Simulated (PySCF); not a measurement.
FS, doublet, at a GFN2-xTB geometry; PBE/aug-cc-pVDZ, ddCOSMO(dimethylsulfoxide) (PySCF).

The PySCF input:
```python
from pyscf import gto, scf, dft, solvent

mol = gto.M(
    atom='''
S    -0.00000000   -0.00000000   -0.58553682
F     0.00000000    0.00000000    1.04095435
''',
    basis='aug-cc-pvdz',
    spin=1,
    verbose=4,
)

mf = dft.UKS(mol)
mf.xc = 'pbe'
mf = mf.ddCOSMO()
mf.with_solvent.eps = 46.826
mf.kernel()
mf.analyze()
```

The log (banner, timings and long lists left out):

```
PySCF version 2.14.0

[INPUT] verbose = 4
[INPUT] num. atoms = 2
[INPUT] num. electrons = 25
[INPUT] charge = 0
[INPUT] spin (= nelec alpha-beta = 2S) = 1
[INPUT] symmetry False subgroup None
[INPUT] Mole.unit = angstrom
[INPUT] Symbol           X                Y                Z      unit          X                Y                Z       unit  Magmom
[INPUT]  1 S      0.000000000000   0.000000000000  -0.585536820000 AA    0.000000000000   0.000000000000  -1.106504225649 Bohr   0.0
[INPUT]  2 F      0.000000000000   0.000000000000   1.040954350000 AA    0.000000000000   0.000000000000   1.967118629675 Bohr   0.0

nuclear repulsion = 46.8502502675622
number of shells = 16
number of NR pGTOs = 85
number of NR cGTOs = 50
basis = aug-cc-pvdz
ecp = {}

******** <class 'pyscf.solvent._attach_solvent.ddCOSMOUKS'> ********
method = ddCOSMOUKS
initial guess = minao
damping factor = 0
level_shift factor = 0
DIIS = <class 'pyscf.scf.diis.CDIIS'>
diis_start_cycle = 1
diis_space = 8
diis_damp = 0
SCF conv_tol = 1e-09
SCF conv_tol_grad = None
SCF max_cycles = 50
direct_scf = True
direct_scf_tol = 1e-13
number electrons alpha = 13  beta = 12
XC library pyscf.dft.libxc version 7.1.2
    S. Lehtola, C. Steigemann, M. J. T. Oliveira, and M. A. L. Marques,  SoftwareX 7, 1–5 (2018)
XC functionals = pbe
    J. P. Perdew, K. Burke, and M. Ernzerhof,  Phys. Rev. Lett. 77, 3865 (1996)
    J. P. Perdew, K. Burke, and M. Ernzerhof,  Phys. Rev. Lett. 78, 1396 (1997)
    J. P. Perdew, K. Burke, and M. Ernzerhof,  Phys. Rev. Lett. 77, 3865 (1996)
    J. P. Perdew, K. Burke, and M. Ernzerhof,  Phys. Rev. Lett. 78, 1396 (1997)
radial grids:
    Treutler-Ahlrichs [JCP 102, 346 (1995); DOI:10.1063/1.469408] (M4) radial grids

becke partition: Becke, JCP 88, 2547 (1988); DOI:10.1063/1.454033
pruning grids: <function nwchem_prune>
grids dens level: 3
symmetrized grids: False
atomic radii adjust function: <function treutler_atomic_radii_adjust>
small_rho_cutoff = 0
******** <class 'pyscf.solvent.ddcosmo.ddCOSMO'> ********
lebedev_order = 17 (110 grids per sphere)
lmax = 6
eta = 0.1
eps = 46.826
frozen = False
equilibrium_solvation = False
radial grids:
    Treutler-Ahlrichs [JCP 102, 346 (1995); DOI:10.1063/1.469408] (M4) radial grids

becke partition: Becke, JCP 88, 2547 (1988); DOI:10.1063/1.454033
pruning grids: <function nwchem_prune>
grids dens level: 3
symmetrized grids: False
atomic radii adjust function: <function treutler_atomic_radii_adjust>
Set gradient conv threshold to 3.16228e-05
tot grids = 33144
tot grids = 33142
ddCOSMO E_diel = -5.27610792985682e-05
Solvent Energy = -5.27610792985682e-05
init E= -497.849258964855

ddCOSMO E_diel = -0.00340238610632726
Solvent Energy = -0.00340238610632726
cycle= 1 E= -497.697236597374  delta_E= 0.152  |g|= 0.235  |ddm|= 0.988
ddCOSMO E_diel = -0.00621409455723932
Solvent Energy = -0.00621409455723932
cycle= 2 E= -497.551394795343  delta_E= 0.146  |g|= 0.674  |ddm|= 0.479
ddCOSMO E_diel = -0.00209999288451357
Solvent Energy = -0.00209999288451357
cycle= 3 E= -497.716856671571  delta_E= -0.165  |g|= 0.0419  |ddm|= 0.386
ddCOSMO E_diel = -0.00173195382897065
Solvent Energy = -0.00173195382897065
cycle= 4 E= -497.717574066591  delta_E= -0.000717  |g|= 0.0114  |ddm|= 0.0391
ddCOSMO E_diel = -0.00179437825748586
Solvent Energy = -0.00179437825748586
cycle= 5 E= -497.717645596611  delta_E= -7.15e-05  |g|= 0.00172  |ddm|= 0.0108
ddCOSMO E_diel = -0.00179796082759491
Solvent Energy = -0.00179796082759491
cycle= 6 E= -497.717647723979  delta_E= -2.13e-06  |g|= 0.000488  |ddm|= 0.00253
ddCOSMO E_diel = -0.00179520203106181
Solvent Energy = -0.00179520203106181
cycle= 7 E= -497.717647884149  delta_E= -1.6e-07  |g|= 0.000113  |ddm|= 0.000683
ddCOSMO E_diel = -0.00179654378673123
Solvent Energy = -0.00179654378673123
cycle= 8 E= -497.717647892637  delta_E= -8.49e-09  |g|= 4.65e-05  |ddm|= 0.000154
ddCOSMO E_diel = -0.00179608937928844
Solvent Energy = -0.00179608937928844
cycle= 9 E= -497.717647894031  delta_E= -1.39e-09  |g|= 7.42e-06  |ddm|= 7.01e-05
ddCOSMO E_diel = -0.00179612900231659
Solvent Energy = -0.00179612900231659
cycle= 10 E= -497.717647894134  delta_E= -1.03e-10  |g|= 3.55e-06  |ddm|= 4.94e-05
ddCOSMO E_diel = -0.00179614498060949
Solvent Energy = -0.00179614498060949
Extra cycle  E= -497.717647894205  delta_E= -7.11e-11  |g|= 4.07e-06  |ddm|= 4.55e-05
converged SCF energy = -497.717647894205  <S^2> = 0.75236176  2S+1 = 2.0023604
**** SCF Summaries ****
Total Energy =                        -497.717647894204788
Nuclear Repulsion Energy =              46.850250267562174
One-electron Energy =                 -781.567496783962497
Two-electron Energy =                  237.001394767176237
Two-electron Coulomb Energy =          272.795868387793860
DFT Exchange-Correlation Energy =      -35.794473620617616
**** MO energy ****
                             alpha | beta                alpha | beta
MO #1   energy= -88.1600163541961  | -88.1558067971985  occ= 1 | 1
MO #2   energy= -24.338461544108   | -24.3348299169142  occ= 1 | 1
MO #3   energy= -7.76273996623783  | -7.75819599831075  occ= 1 | 1
MO #4   energy= -5.79061608838456  | -5.78781999941037  occ= 1 | 1
MO #5   energy= -5.78791926141907  | -5.77533112490389  occ= 1 | 1
MO #6   energy= -5.76941033891139  | -5.76663366333777  occ= 1 | 1
MO #7   energy= -1.14885701156053  | -1.14158249014829  occ= 1 | 1
MO #8   energy= -0.667764260111177 | -0.641689937386608 occ= 1 | 1
MO #9   energy= -0.460361525401321 | -0.446252794392173 occ= 1 | 1
MO #10  energy= -0.437837348285117 | -0.417014240789391 occ= 1 | 1
MO #11  energy= -0.420898587828062 | -0.416927161256869 occ= 1 | 1
MO #12  energy= -0.266957076362137 | -0.216970505389011 occ= 1 | 1
MO #13  energy= -0.228741072446322 | -0.205250504284675 occ= 1 | 0
MO #14  energy= -0.10769190609059  | -0.0936677234002801 occ= 0 | 0
MO #15  energy= 0.0181360741152776 | 0.0257554749975837 occ= 0 | 0
MO #16  energy= 0.0493649288027933 | 0.0527853791291362 occ= 0 | 0
MO #17  energy= 0.0507406170900228 | 0.0634181397704279 occ= 0 | 0
MO #18  energy= 0.0631070986604261 | 0.0671100918287218 occ= 0 | 0
MO #19  energy= 0.148279148679252  | 0.152553712141946  occ= 0 | 0
MO #20  energy= 0.16782363400867   | 0.172693054598379  occ= 0 | 0
MO #21  energy= 0.171756250197868  | 0.175322363239689  occ= 0 | 0

To work with the spin densities directly, `use mulliken_meta_spin()` only printing them here.

 ** Mulliken spin pop alpha/beta on meta-lowdin orthogonal AOs **
 ** Mulliken Spin Density (per AO)  **
spin_pop of  0 S 1s        0.00000
spin_pop of  0 S 2s       -0.00000
spin_pop of  0 S 3s        0.00428
spin_pop of  0 S 4s       -0.00001
spin_pop of  0 S 5s       -0.00001
spin_pop of  0 S 2px       0.00000
spin_pop of  0 S 2py       0.00011
spin_pop of  0 S 2pz      -0.00000
spin_pop of  0 S 3px       0.00749
spin_pop of  0 S 3py       0.87544
spin_pop of  0 S 3pz       0.00060
spin_pop of  0 S 4px      -0.00021
spin_pop of  0 S 4py       0.00091
spin_pop of  0 S 4pz       0.00019
spin_pop of  0 S 5px      -0.00002
spin_pop of  0 S 5py       0.00000
spin_pop of  0 S 5pz      -0.00000
spin_pop of  0 S 3dxy      0.00002
spin_pop of  0 S 3dyz      0.00087
spin_pop of  0 S 3dz^2     0.00059
spin_pop of  0 S 3dxz     -0.00006
spin_pop of  0 S 3dx2-y2    0.00072
spin_pop of  0 S 4dxy      0.00000
spin_pop of  0 S 4dyz      0.00015
spin_pop of  0 S 4dz^2    -0.00006
spin_pop of  0 S 4dxz     -0.00005
spin_pop of  0 S 4dx2-y2    0.00001
spin_pop of  1 F 1s       -0.00000
spin_pop of  1 F 2s        0.00135
spin_pop of  1 F 3s        0.00013
spin_pop of  1 F 4s        0.00001
spin_pop of  1 F 2px       0.00119
spin_pop of  1 F 2py       0.11278
spin_pop of  1 F 2pz      -0.00784
spin_pop of  1 F 3px       0.00010
spin_pop of  1 F 3py       0.00157
spin_pop of  1 F 3pz       0.00007
spin_pop of  1 F 4px      -0.00001
spin_pop of  1 F 4py       0.00001
spin_pop of  1 F 4pz      -0.00001
spin_pop of  1 F 3dxy      0.00000
spin_pop of  1 F 3dyz     -0.00015
spin_pop of  1 F 3dz^2    -0.00005
spin_pop of  1 F 3dxz     -0.00006
spin_pop of  1 F 3dx2-y2    0.00001
spin_pop of  1 F 4dxy      0.00000
spin_pop of  1 F 4dyz     -0.00005
spin_pop of  1 F 4dz^2     0.00002
spin_pop of  1 F 4dxz     -0.00002
spin_pop of  1 F 4dx2-y2    0.00000
 ** Mulliken Spin Density (per atom)  **
spin density of  0 S =      0.89096
spin density of  1 F =      0.10904
 ** Mulliken pop alpha/beta on meta-lowdin orthogonal AOs **
 ** Mulliken pop       alpha | beta **
In total            13.00000 | 12.00000
 ** Mulliken atomic charges   ( Nelec_alpha | Nelec_beta ) **
charge of  0S =      0.32696  (     8.28200      7.39104 )
charge of  1F =     -0.32696  (     4.71800      4.60896 )
Dipole moment(X, Y, Z, Debye): -0.00000,  0.00000, -0.83026
```
